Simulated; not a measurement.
Te10+, configuration [Ar] 3d10 4s1 4p6 4d7 (not the ground configuration). Method: non-relativistic Kohn-Sham, PBE, spin-polarised, spherical densities, point nucleus; open shells are filled with parallel spins first (spin-orbit coupling, left out, can overturn this in heavy ions); relativity is left out, which matters for an element this heavy; computed with a radial shooting solver on a logarithmic mesh with Libxc functionals.

Normalised radial functions P(r) = r R(r), r in bohr:

r,4s down,4d down
0.003417,0.1439,0.0001
0.005016,0.1933,0.0002
0.007306,0.2468,0.0007
0.01073,0.2945,0.0021
0.01575,0.3090,0.0060
0.02293,0.2506,0.0164
0.03367,0.0738,0.0434
0.04904,-0.2103,0.1046
0.072,-0.4791,0.2299
0.1049,-0.4398,0.4256
0.154,0.1011,0.6311
0.2242,0.7189,0.6308
0.3292,0.5036,0.1764
0.4794,-0.6325,-0.6222
0.7039,-1.3563,-1.1816
1.025,-0.8957,-0.9937
1.505,-0.2287,-0.4127
2.192,-0.0195,-0.0735

4s down (empty): eigenvalue -320.23 eV, 3 radial nodes at r = 0.0376, 0.146, 0.396 bohr, <r> = 0.768 bohr, 90 % of the charge inside 1.10 bohr. 4d down: eigenvalue -206.46 eV, 1 radial node at r = 0.360 bohr, <r> = 0.861 bohr, 90 % of the charge inside 1.28 bohr.

Run time: the calculation behind this took 0.41 s on one thread (processor not recorded).
